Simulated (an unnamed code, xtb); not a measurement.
One start relaxed at several levels (xtb for GFN2-xTB, else the unnamed code in def2-TZVP; the unnamed code runs restricted): SiCl2(OH)2, start shape: trigonal monopyramidal, Cl at the apex.

```xyz
7

Si    -0.0261     0.1584    -0.1990
Cl     0.6069     1.5003     1.2135
Cl    -0.1343     1.6655    -1.5823
O     -1.3811    -0.2138     0.7619
H     -1.9791    -0.8792     0.3871
O      1.4187    -0.7218    -0.0103
H      1.4949    -1.5095    -0.5711
```
Charge 0, spin multiplicity 1.

The start has about Cs symmetry, which a relaxation tends to keep; saddle points are then followed down their imaginary modes, and whether a run stops on one can hang on numerical noise. Bonds are judged by distance (1.2 times the sum of covalent radii, 1.32 for bridging hydrogen, 1.5 where pieces are held stiffly; atoms across a flat four-ring of two O, N, S or halogen bridges, and doubly bridged s-block atoms, are not joined).

| level | first stationary point | lowering from it (kcal/mol) | final structure | point group | Cl–Si bonds (Å) | O–Si bonds (Å) | O–H bonds (Å) | lowest mode (cm⁻¹) | rough cost (core-s, shared machine) |
|---|---|---|---|---|---|---|---|---|---|
| GFN2-xTB | first-order saddle, 186i cm⁻¹ | 1.8 | same bonds, tetrahedral | C1 | 1.997 to 2.019 | 1.611 to 1.622 | 0.954 to 0.955 | 120 | - |
| B3LYP (VWN5)-D3(BJ) | ___ | ___ | same bonds, tetrahedral | C1 | ___ | ___ | ___ | ___ | 900 |

Task: Estimate the withheld B3LYP (VWN5)-D3(BJ) entries.

Result: 
- B3LYP (VWN5)-D3(BJ), first stationary point: first-order saddle, 211i cm⁻¹
- B3LYP (VWN5)-D3(BJ), lowering from it (kcal/mol): 1.4
- B3LYP (VWN5)-D3(BJ), Cl–Si bonds (Å): 2.037 to 2.056
- B3LYP (VWN5)-D3(BJ), O–Si bonds (Å): 1.619 to 1.626
- B3LYP (VWN5)-D3(BJ), O–H bonds (Å): 0.961 to 0.962
- B3LYP (VWN5)-D3(BJ), lowest mode (cm⁻¹): 124
